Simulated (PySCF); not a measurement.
**Correlation energy of At (astatine, neutral)**

[Xe] 4f14 5d10 6s2 6p5, 2P determinant. Calculation: PySCF 2.14, in x2c-TZVPPall (11s7p6d3f, 83 functions); scalar relativity by spin-free X2C-1e. Frozen: [Kr] 4d10 4f14; 25 electrons correlated.

| level | correlation energy (mhartree) |
| --- | --- |
| CCSD | -567.86 |
| (T) | -11.00 |
| CCSD(T) | -578.86 |

Diagnostics: T1 = 0.0050, D1 = 0.0269, largest double amplitude 0.036.

Task: Is a single reference adequate?

Result: Yes, within this model without spin-orbit coupling: T1 lies below 0.03 and no double amplitude reaches 0.07.

This basis was not built for core-valence correlation, so the inner-shell part is incomplete.
